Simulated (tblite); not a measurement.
Compound: C8H6O2.
SMILES with atom numbers: `[cH:1]1[cH:2][o:3][c:4](-[c:5]2[cH:6][cH:7][o:8][cH:9]2)[cH:10]1` (hydrogens: H11 on C1; H12 on C2; H13 on C6; H14 on C7; H15 on C9; H16 on C10)

Computed with GFN2-xTB (tblite), gas phase: Langevin dynamics at 300 K from the optimised GFN2-xTB geometry, time step 0.5 fs, friction 0.01 fs⁻¹, 2000 steps.

Start geometry:
```
atom  x, y, z in Å
C1      2.793   -0.194   -0.019
C2      2.448   -0.027    1.286
O3      1.115    0.079    1.418
C4      0.581   -0.019    0.179
C5     -0.847    0.061    0.021
C6     -1.586   -0.022   -1.196
C7     -2.892    0.106   -0.849
O8     -3.022    0.262    0.479
C9     -1.788    0.235    1.003
C10     1.581   -0.190   -0.745
H11     3.781   -0.306   -0.416
H12     3.033    0.031    2.182
H13    -1.188   -0.159   -2.179
H14    -3.791    0.104   -1.434
H15    -1.691    0.345    2.063
H16     1.466   -0.298   -1.804
```

The statistics below take the 31 frames saved every 25 fs from 250 to 1000 fs; their kinetic temperature (all 3N coordinates) averages 298 K.

**Question.** How do the bond lengths spread?

**Answer.** 
```
   bond  start (Å)  mean (Å)  standard deviation (Å)  shortest (Å)  longest (Å)
  C1–C2      1.361     1.363                   0.020         1.324        1.399
  C2–O3      1.343     1.347                   0.031         1.290        1.426
  O3–C4      1.353     1.352                   0.032         1.304        1.418
  C4–C5      1.440     1.449                   0.026         1.392        1.498
  C5–C6      1.426     1.415                   0.025         1.379        1.457
  C6–C7      1.357     1.366                   0.024         1.323        1.431
  C7–O8      1.343     1.348                   0.033         1.298        1.445
  O8–C9      1.341     1.350                   0.031         1.290        1.420
 C4–C10      1.371     1.378                   0.022         1.333        1.435
 C1–C10      1.413     1.417                   0.021         1.372        1.464
  C5–C9      1.371     1.384                   0.017         1.348        1.420
 C1–H11      1.070     1.077                   0.026         1.038        1.135
 C2–H12      1.072     1.075                   0.019         1.037        1.118
 C6–H13      1.069     1.074                   0.030         1.021        1.139
 C7–H14      1.072     1.076                   0.032         1.021        1.169
 C9–H15      1.071     1.075                   0.033         1.008        1.141
C10–H16      1.070     1.074                   0.030         1.014        1.130
```

**Question.** Follow the torsion O3–C4–C5–C6 through every second one of these frames.

**Answer.** 
```
t (fs)  O3–C4–C5–C6 (°)
   250             -167
   300             -160
   350             -164
   400             -168
   450             -171
   500             -170
   550              169
   600              158
   650              170
   700              178
   750              168
   800              165
   850              173
   900             -169
   950             -159
  1000             -159
```

Largest departure from the start value over all these frames: O3–C4–C5–C6 22° (start 180°).

**Question.** How widely does the potential energy scatter, against a harmonic estimate?

**Answer.** Mean 0.56 eV above the start, standard deviation 0.115 eV, range 0.32 to 0.81 eV. For 42 classical harmonic modes at 300 K the canonical values are 42kT/2 = 0.54 eV and kT·√(42/2) = 0.118 eV.

The run is classical and short, so these are rough statistics of one trajectory.

The cost below is that of the whole dynamics run. The run took 10 s of wall time on Arm Neoverse V2, one thread, on a shared host, and the process peaked at 0.18 GiB of memory.
